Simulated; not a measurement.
The titanium ion Ti4+, 18 electrons, occupied as [Ar].

Method: scalar-relativistic Kohn-Sham, PBE, spin-polarised, spherical densities, finite nucleus; Fermi nuclear charge, rms radius 3.5921 fm; computed with a radial shooting solver on a logarithmic mesh with Libxc functionals.

Energy parts (eV):
| part | energy |
|---|---|
| total | -23135.471 |
| kinetic | 23333.703 |
| electron-nucleus | -54033.882 |
| Hartree | 8666.091 |
| exchange-correlation | -1101.382 |

Orbitals (lengths in bohr, moments of r in powers of bohr; r(90%) holds 90 % of the orbital's charge):
orbital  occ.  eigenvalue (eV)  r(90%)
1s          2        -4922.960   0.124
2s          2        -592.5678   0.505
2p          6        -499.7742   0.477
3s          2        -113.9317    1.45
3p          6         -89.4131    1.56
3d          0         -52.2653    1.86
4s          0         -37.2488    3.40

The highest occupied level is 3p at -89.413 eV. For comparison, the ionisation energy in NIST's Atomic Spectra Database is 99.30 eV (measured). In exact Kohn-Sham theory the highest level is minus the ionisation energy, but local and semilocal functionals leave it too shallow, through self-interaction and a potential that decays too fast; potentials with the right tail come closer. The electron density at the nucleus is 8545 e/bohr^3 (large components only). Summed over all electrons, <r^2> = 10.43 bohr^2, which gives a Langevin (diamagnetic) susceptibility term of -8.26 x 10^-6 cm^3/mol.

Cost: the calculation behind this took 0.11 s (wall time) on one thread (processor not recorded).
